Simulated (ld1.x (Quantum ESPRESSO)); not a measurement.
**Building the PAW potential for promethium (Pm) (PBE, scalar-relativistic).**

ld1.x (Quantum ESPRESSO) 7.5 input, shortened:

```
&input
   title='Pm', zed=61., rel=1, dft='PBE', iswitch=3,
   config='[Xe] 4f4 5d1 6s2 6p0'
 /
 &inputp
   pseudotype=3, lpaw=.true., tm=.true., lloc=-1, rcloc=1.65,
   nlcc=.true.,
   which_augfun='BESSEL', rmatch_augfun=1.60
 /
6
5S  1  0   2.00   0.00  1.80  2.05  0.0
6S  2  0   2.00   0.00  1.80  2.05  0.0
5P  2  1   6.00   0.00  2.15  2.30  0.0
6P  3  1   0.00   0.00  2.15  2.30  0.0
5D  3  2   1.00   0.00  1.70  2.25  0.0
5D  3  2   0.00   1.05  1.70  2.25  0.0
 &test
   configts(1)='5s2 5p6 5d1 6s2 6p0'
 /
```

Question: Does the generator finish with these settings?

Answer: No. ld1.x (Quantum ESPRESSO) 7.5 stopped with "new_paw_hamiltonian: negative rho": the spherical valence density built from the smooth waves and the augmentation charge turned negative at some radius.

Run time: the run behind this lasted 0.21 s of wall time on one thread (processor not recorded).
